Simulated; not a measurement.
Q: The mean radii <r> (bohr) of the occupied orbitals of an atom or ion are listed with their occupations. Method: scalar-relativistic Kohn-Sham, AM05, spin-unpolarised, spherical densities, point nucleus; computed with a radial shooting solver on a logarithmic mesh with Libxc functionals.

orbital  occ.       <r>
1s          2  0.009182
2s          2   0.03872
2p          6   0.04014
3s          2    0.1018
3p          6    0.1132
3d         10    0.1048
4s          2    0.2172
4p          6    0.2480
4d         10    0.2564
4f         14    0.2426
5s          2    0.4265
5p          6    0.5006
5d         10    0.5626
6s          2    0.8555
5f         14    0.6562
6p          6     1.077
6d         10     1.470
7s          2     2.033
7p          3     3.277

Name the element and its charge.

A: Z = 115, moscovium, charge 0: Mc in [Rn] 5f14 6d10 7s2 7p3. The 1s radius gives Z: for a bare nucleus <r> = (2 gamma + 1)/(2Z) with gamma = sqrt(1 - (Z/c)^2), 0.009077 bohr for Z = 115, and screening makes it slightly larger (0.009182 here). The occupations add up to 115, and the charge is Z minus that.

Cost: the calculation behind this took 0.28 s (wall time) on one thread (processor not recorded).
